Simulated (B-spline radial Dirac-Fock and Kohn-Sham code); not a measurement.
Calculated with a radial finite-basis atomic code, using Dirac-Fock energy differences between relaxed states, corrected for Breit and QED terms. Free atoms and ions in their tabulated ground configurations, energies from the vacuum level.

Q: Order these levels by binding energy, lowest first.
A. U 4s
B. Os⁴⁺ 4p1/2
C. Sb⁴⁺ 3p3/2
D. Cu⁵⁺ 2s
E. Fr³⁺ 4d3/2
F. Yb³⁺ 3d5/2

A: B (613.7 eV), E (639.6 eV), C (822.9 eV), D (1218.9 eV), A (1454.8 eV), F (1565.8 eV).
